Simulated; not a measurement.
## Ligand exchange: SiH(CH3)3 + InH2I → SiH(CH3)2I + InH2(CH3)

Species: SiH(CH3)3 (trimethylsilane), singlet; InH2I `[InH2][I]`, singlet; SiH(CH3)2I, singlet; InH2(CH3), singlet. The partners trade CH3 for I: Si–CH3 and In–I bonds give way to Si–I and In–CH3.

Shapes, held fixed at every level: PBE0-D4/def2-TZVP. Programs: an electronic-structure code. Electronic energies: no zero-point or thermal term.

| level | kind | ΔE (kJ/mol) | less CCSD(T)/def2-TZVPP |
| --- | --- | --- | --- |
| HF/def2-SVP | Hartree–Fock | +106.3 | +27.9 |
| BHLYP-D4/def2-TZVPP | global hybrid | +89.1 | +10.7 |
| wB97M-V/def2-TZVPP | range-separated hybrid | +81.2 | +2.8 |
| wB97X-V/def2-TZVPP | range-separated hybrid | +82.2 | +3.8 |
| B2PLYP/def2-TZVPP | double hybrid | +83.8 | +5.4 |
| CCSD(T)/def2-SVP | coupled cluster or CI | +94.6 | +16.2 |
| CCSD/def2-SVP | coupled cluster or CI | +96.2 | +17.8 |
| CCSD(T)/def2-TZVPP | coupled cluster or CI | +78.4 | 0.0 |

The highest level, CCSD(T)/def2-TZVPP, gives ΔE = +78.4 kJ/mol; the levels span +78.4 to +106.3. The column of differences is taken from that level and isn't an error. No measured value is set beside it here. For atoms past krypton def2 sets carry core potentials with scalar relativity. Correlated rows may include outer-core shells of I, In, which these sets cover unevenly.

Time and hardware: 27 timed runs behind this (inputs of 4 to 14 atoms) took 1.5 s to 4.1 min of wall time each (median 9 s), on 2 to 4 threads of Arm Neoverse V2 (where recorded). Some hosts were shared, so the times are rough. The program was a development build.
